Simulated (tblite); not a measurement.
Calculated harmonic vibrations of the isolated species, GFN2-xTB (tblite), most abundant isotopes, no scaling. The method is semi-empirical: single wavenumbers can be off by several per cent or more. Modes of hydrogen on phosphorus can be 10 to 20 % off. One conformer each. Open shells enter through the occupations alone, without spin polarisation, and single modes of such species can be off by tens of per cent. Thermal functions are those of the rigid rotor and harmonic oscillator, without mixing of conformers.

Question: Order these by their heat capacity Cp at 298.15 K, highest first (cal/(mol K)).
A. `CC[C@H](C)C#P`
B. `O=P1(c2ccco2)CC=CC1`
C. `COC(=O)c1cccc(C)p1`
D. `C=CC1=CC[CH]C1=O` [radical]
E. `COC(=O)[C@@H]1CCC[S@+]1C`
F. `C=C[C@@H]1CCP1`
G. `C=CP(CCC#N)C(F)(F)F`

Answer: G (45.9), E (44.3), C (43.2), B (41.0), D (30.6), A (28.2), F (27.0).

```csv
SMILES,atoms,mass (u),symmetry number,modes under 300 cm⁻¹,ZPE (kcal/mol),S translation (cal/(mol K)),S rotation,S vibration,S spin,S,Cp
C=CP(CCC#N)C(F)(F)F,18,181.03,1,10,74.6,41.5,31.0,42.3,0.0,114.8,45.9
COC(=O)[C@@H]1CCC[S@+]1C,23,161.06,1,11,118.9,41.2,30.1,37.4,0.0,108.7,44.3
COC(=O)c1cccc(C)p1,20,168.03,1,9,93.9,41.3,30.6,37.4,0.0,109.3,43.2
O=P1(c2ccco2)CC=CC1,20,168.03,1,7,94.0,41.3,30.2,30.4,0.0,101.9,41.0
C=CC1=CC[CH]C1=O,15,107.05,1,4,71.2,39.9,27.9,17.2,1.4,86.4,30.6
CC[C@H](C)C#P,15,100.04,1,6,79.3,39.7,27.9,19.0,0.0,86.6,28.2
C=C[C@@H]1CCP1,15,100.04,1,3,77.1,39.7,27.3,14.5,0.0,81.6,27.0
```

Entropies and Cp are for 298.15 K and 1 bar.

Timing: 3 of the runs behind this (GFN2-xTB harmonic vibrations; inputs of 15 to 20 atoms) took 0.39 to 1.3 s of wall time each, on one thread of AMD EPYC or Arm Neoverse V1. The hosts were shared with other jobs, which can slow a run.
